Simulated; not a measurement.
Reactions of `C[SiH](O)BO`.

Isolated molecules relaxed with PBE0-D4/def2-TZVP; ΔE leaves out vibrations. CCSD(T)/CBS is the MP2 limit (def2-TZVPP, def2-QZVPP) plus CCSD(T) − MP2 in def2-TZVPP, frozen cores. This one scheme is used for every species. def2 core potentials past Kr. For Sb outer-core shells are correlated without core-valence functions, which leaves a few kJ/mol of doubt a bond. Each species was taken in one conformer, which may not be the lowest.

Task: Order these by ΔE at CCSD(T)/CBS, lowest first. (An estimate is asked.)
A. `C[SiH](O)BO` + HCl → `OBCl` + `C[SiH2]O`
B. `C[SiH](O)BO` + `CCCl` → `OBCCCl` + `C[SiH2]O`
C. `C[SiH](O)BO` + PH₃ → `C[SiH](O)P` + `BO`
D. `C[SiH](O)BO` + `CB[CH2][SbH2]` → `C[SiH](O)[SbH2]` + `CBCBO`
E. `C[SiH](O)BO` + NH₃ → `NBO` + `C[SiH2]O`
F. `C[SiH](O)BO` + `N[SiH](O)F` → `C[Si@H](O)N[Si@@H](O)F` + `BO`
G. `C[SiH](O)BO` + `C=CS` → `C=CSBO` + `C[SiH2]O`
H. `C[SiH](O)BO` + `C[Si](O)(O)O` → `C[SiH](O)O[Si](C)(O)O` + `BO`

Result: H (-167.3 kJ/mol), E (-146.7 kJ/mol), A (-129.2 kJ/mol), F (-117.2 kJ/mol), G (-102.2 kJ/mol), D (-70.0 kJ/mol), C (-54.9 kJ/mol), B (-36.2 kJ/mol).

Largest T1 diagnostic: 0.014, for `BO`.

Wall-clock times of runs on species here: PBE0-D4/def2-TZVP vibrational analysis (12 runs), 1.5 s to 2.6 min each. They ran on 2 to 4 threads of various AMD EPYC, Arm Neoverse and Intel Xeon processors (where recorded). Some shared hosts; development build.
